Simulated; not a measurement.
Reactions of `C#CC([SiH3])[SiH3]`.

Isolated molecules relaxed with PBE0-D4/def2-TZVP; ΔE leaves out vibrations. CBS: MP2 limit from def2 TZ/QZ plus the TZ coupled-cluster correction, frozen cores. Functionals use def2-TZVPP. B3LYP here is the variant with VWN-RPA as its local correlation; programs differ in this. Elements past krypton have def2 core potentials. For Ga, Ge, Te outer-core shells are correlated without core-valence functions, which leaves a few kJ/mol of doubt a bond. Scalar relativity is left out up to krypton. One conformer a species, not always the lowest.

```
                                                                                reaction  ωB97X-V (kJ/mol)  B3LYP-D4 (kJ/mol)  B2PLYP (kJ/mol)  PBE0-D4 (kJ/mol)
           `C#CC([SiH3])[SiH3]` + `N=C1C[SiH2]1` → `[SiH3]/N=C1\C[SiH2]1` + `C#CC[SiH3]`               -30                -34              -36               -27
                  `C#CC([SiH3])[SiH3]` + `[OH][GaH2]` → `[SiH3][O][GaH2]` + `C#CC[SiH3]`               -97                -98             -103               -87
                           `C#CC([SiH3])[SiH3]` + `BNCC` → `BN([SiH3])CC` + `C#CC[SiH3]`               -29                -29              -30               -22
        `C#CC([SiH3])[SiH3]` + `[CH3][AlH][TeH]` → `[CH3][AlH][Te][SiH3]` + `C#CC[SiH3]`               -57                -57              -58               -62
`C#CC([SiH3])[SiH3]` + `[OH][GeH2][O][SiH3]` → `[SiH3][O][GeH2][O][SiH3]` + `C#CC[SiH3]`               -96                -98             -100               -87
                `C#CC([SiH3])[SiH3]` + `[OH][Ge][F]` → `[F][Ge][O][SiH3]` + `C#CC[SiH3]`               -91                -94              -98               -82
```

(1) Give the CCSD(T)/CBS values in the same order. (Estimate.)

Largest T1 diagnostic: 0.015, for `[OH][GaH2]`.

Answers

(1) The calculation gave: -29, -95, -30, -60, -96, -91 kJ/mol.

Wall-clock times of runs on species here (4 to 15 atoms): PBE0-D4/def2-TZVPP single point (14 runs), 0.65 to 7 s each; B3LYP-D4/def2-TZVPP single point (14 runs), 0.9 to 12 s each; wB97X-V/def2-TZVPP single point (14 runs), 1.8 to 18 s each; PBE0-D4/def2-TZVP relaxation (14 runs), 7 to 71 s each; CCSD(T)/def2-TZVPP single point (14 runs), 5 s to 24 min each; PBE0-D4/def2-TZVP vibrational analysis (10 runs), 16 s to 7.2 min each. They ran on 2 to 8 threads of various AMD EPYC, Arm Neoverse and Intel Xeon processors (where recorded). Some hosts were shared, and the program was a development build.
